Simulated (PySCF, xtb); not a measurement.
Isomers of C2H8Si2. All species are isolated molecules in the gas phase. One relaxed conformer stands for each flexible species; it need not be the lowest. Strings in code marks are SMILES.

Quantity: electronic energy of isomers of C2H8Si2 relative to `C1C[SiH2][SiH2]1`, in kcal/mol.

Level 1: B3LYP-D3(BJ)/def2-TZVP (PySCF)
Level 2: GFN2-xTB (xtb)

| species | level 2 |
|---|---|
| `C/[SiH]=[SiH]/C` | 23.2 |
| `CC[SiH]=[SiH2]` (C–C–Si–Si torsion 20°) | 20.4 |
| `C/[SiH]=C\[SiH3]` | 14.1 |
| `[SiH3][SiH]1CC1` | 14.8 |
| `[SiH3]/C=C\[SiH3]` | 0.01 |
| `CC1[SiH2][SiH2]1` | 20.2 |
| `C/[SiH]=[SiH]\C` | 23.5 |
| `[SiH3]/C=C/[SiH3]` | -1.24 |

### Question
What does level 1 give for each, and how far do the other levels lie from it on average?

### Answer

- `C/[SiH]=[SiH]/C`: 10.0
- `CC[SiH]=[SiH2]` (C–C–Si–Si torsion 20°): 20.1
- `C/[SiH]=C\[SiH3]`: 6.57
- `[SiH3][SiH]1CC1`: 12.4
- `[SiH3]/C=C\[SiH3]`: 7.54
- `CC1[SiH2][SiH2]1`: 15.1
- `C/[SiH]=[SiH]\C`: 10.1
- `[SiH3]/C=C/[SiH3]`: 5.33
Mean absolute difference from level 1, which has limits of its own, over these rows (drawn at random from the members that have all these levels): level 2 7.00 kcal/mol.
